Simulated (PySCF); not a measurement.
PBE against CAM-B3LYP for molecules with a metal or metalloid centre: HOMO–LUMO gap of the Kohn–Sham levels.

Values in eV, from PySCF. Where two bases are given, the first is that of PBE. CAM-B3LYP is a level with its own limits.

```
system                                              basis   PBE  CAM-B3LYP  PBE − CAM-B3LYP
----------------------------------------------  ---------  ----  ---------  ---------------
Ge(H)(Cl)3 singlet                              def2-TZVP  5.44      10.27            -4.83
In(F)3 singlet                                  def2-TZVP  4.75      10.14            -5.40
Ga(Me)2(OH)(OH2) singlet                        def2-TZVP  5.49       9.78            -4.30
Si(OAc)2(OH)2 singlet                            def2-SVP  5.41      11.01            -5.59
Mg(SiMe3)(GeH3) singlet                          def2-SVP  3.16       6.64            -3.48
F[SiH](F)CC[SiH](Cl)Cl singlet                  def2-TZVP  6.47      11.15            -4.68
Sn(F)(NH2)3 singlet                             def2-TZVP  4.48       9.29            -4.81
Zn(OH)(SH) singlet                              def2-TZVP  4.24       8.50            -4.26
Ge(I)(OH)3 singlet                              def2-TZVP  4.62       8.98            -4.36
Sn(Cl)(SiH3) singlet                            def2-TZVP  1.59       5.30            -3.71
[CH3][Ge]([CH3])([CH3])[NH][Si](O)(O)O singlet   def2-SVP  5.49      10.01            -4.52
Si(OH)(OMe)2(SiH3) singlet                       def2-SVP  6.03      10.74            -4.71
F[SiH2]C#C[SiH](F)F singlet                     def2-TZVP  5.11       9.68            -4.57
C[Si](C)(O)S[SiH3] singlet                      def2-TZVP  5.24       9.41            -4.17
F[Si](F)(F)/C=C/[SiH3] singlet                  def2-TZVP  5.03       9.63            -4.60
C[Si](C)(O)[SiH2][Si](O)(O)O singlet             def2-SVP  5.60      10.05            -4.46
Al(H)2(NHtBu) singlet                            def2-SVP  3.00       7.51            -4.52
B(H)2(OAc) singlet                              def2-TZVP  4.42       9.73            -5.32
Ga(Cl)3(OH2) singlet                            def2-TZVP  5.27       9.86            -4.59
Ge(All)(Me)3 singlet                             def2-SVP  5.20       9.78            -4.58
Al(OMe)2(OEt) singlet                            def2-SVP  5.41      10.22            -4.82
Si(H)2(OMe)2 singlet                            def2-TZVP  6.50      11.21            -4.71
In(H)3(OMe2) singlet                            def2-TZVP  5.05       9.15            -4.10
Al(NH2)2(NMe2) singlet                          def2-TZVP  3.94       8.26            -4.31
```

**Question.** What do these rows say about the size and sign of the difference from CAM-B3LYP?

**Answer.** The mean difference from CAM-B3LYP is -4.56 eV (median -4.58) and the mean absolute one 4.56 eV (median 4.58); PBE lies above in 0 and below in 24 of 24 cases. It is closest for Mg(SiMe3)(GeH3) singlet (-3.48), Sn(Cl)(SiH3) singlet (-3.71), In(H)3(OMe2) singlet (-4.10) and furthest off for Si(OAc)2(OH)2 singlet (-5.59), In(F)3 singlet (-5.40), B(H)2(OAc) singlet (-5.32).
